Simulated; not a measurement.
Results at the PBE0-D4/def2-TZVP geometry: size of the dipole moment (ωB97M-V/def2-TZVPP) 1.63 D; HOMO energy (ωB97M-V/def2-TZVPP) -8.42 eV; HOMO energy (PBE0/def2-TZVPP) -6.27 eV.

Each molecule was computed in one conformer, which needn't be the lowest.

(1) Which molecule gave them?
A. `Oc1cccc(O)c1`
B. `b1ccccn1`
C. `Oc1cccnc1`
D. `CC(C)(C)OC(=O)Oc1ccco1`

Answers

(1) D. The others give `b1ccccn1`: 1.82, -8.95, -6.90; `Oc1cccc(O)c1`: 1.29, -8.41, -6.33; `Oc1cccnc1`: 1.29, -9.01, -6.93.

Wall-clock times of runs on species here: PBE0-D4/def2-TZVP vibrational analysis (3 runs), 2.4 to 4.6 min each. They ran on 2 to 4 threads of AMD EPYC 7R13 or Intel Xeon (where recorded), plus one NVIDIA H100 GPU for one of the runs. Some shared hosts and GPUs; development build.
